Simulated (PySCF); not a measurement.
UHF on Np⁺ (neptunium, charge +1)

Configuration: [Rn] 5f4 6d1 7s1, one real determinant. Computed with PySCF 2.14 in cc-pVDZ-X2C, with the spin-free X2C one-electron Hamiltonian (Gaussian nucleus).

```json
{
  "Total energy": "-28763.253599 hartree",
  "One-electron energy": "-39010.2823 hartree",
  "Hartree (Coulomb) energy": "10734.9790 hartree",
  "Exchange energy": "-487.9502 hartree",
  "⟨S²⟩": "12.0053",
  "⟨L²⟩": "40.017",
  "Sum of ⟨r⟩": "54.14 bohr",
  "Sum of ⟨r²⟩": "79.37 bohr²",
  "Traceless quadrupole moment −½Σ⟨3z² − r²⟩ along its main axis": "3.15 e·bohr²",
  "Langevin diamagnetic susceptibility": "-62.9 ×10⁻⁶ cm³/mol"
}
```

```csv
shell,electrons,mean orbital energy (eV),spread (eV),"rms radius, mean of both spins (bohr)"
1s α,1,-119333.7,0,0.0150
1s β,1,-119333.6,0,0.0150
2s α,1,-22586.3,0,0.0608
2s β,1,-22586.3,0,0.0608
2p α,3,-18870.2,0.027,0.0576
2p β,3,-18870.2,0.020,0.0576
3s α,1,-5815.6,0,0.155
3s β,1,-5814.9,0,0.155
3p α,3,-4769.0,0.045,0.160
3p β,3,-4768.1,0.082,0.160
3d α,5,-3799.0,0.220,0.148
3d β,5,-3798.1,0.118,0.148
4s α,1,-1543.5,0,0.334
4s β,1,-1542.9,0,0.334
4p α,3,-1194.5,0.109,0.359
4p β,3,-1194.1,0.136,0.359
4d α,5,-823.01,0.151,0.376
4d β,5,-822.47,0.220,0.376
4f α,7,-439.04,1.459,0.375
4f β,7,-437.84,0.273,0.375
5s α,1,-366.00,0,0.695
5s β,1,-363.14,0,0.695
5p α,3,-254.78,0.044,0.778
5p β,3,-250.87,0.233,0.778
5d α,5,-128.63,1.463,0.922
5d β,5,-122.40,0.746,0.922
6s α,1,-68.081,0,1.55
6s β,1,-63.869,0,1.55
6p α,3,-38.062,0.525,1.89
6p β,3,-34.233,0.722,1.89
5f α,4,-18.096,0.974,1.49
6d α,1,-12.009,0,3.07
7s α,1,-11.502,0,4.11
```

⟨L²⟩ = 40.02 against 72 for a pure L term, so this real determinant mixes terms. Spin-orbit coupling, absent here, splits the open shell strongly.

Densities and radii are taken from the X2C orbitals without a picture-change correction, which distorts them close to the nucleus.

Spin-orbit constants ζ (cm⁻¹) from the X2C one-electron operator on these orbitals: bare nucleus, nucleus screened by l(l+1)(2l+1)/3 electrons, and screened by the Breit-Pauli mean field of the electrons.

```csv
shell,bare,screened nucleus,mean field
2p,19140000,18720000,n/a
3p,4473000,4377000,n/a
3d,669900,597900,n/a
4p,1173000,1147000,n/a
4d,162000,144600,n/a
4f,38300,26770,n/a
5p,268100,262400,n/a
5d,30270,27010,n/a
5f,3352,2343,n/a
6p,43380,42450,n/a
6d,2352,2099,n/a
```

To first order the Landé constant is A = 380.3 cm⁻¹, so the lowest level has J = 5 and lies 1.27 eV below the centre of the term. This holds in LS coupling only.
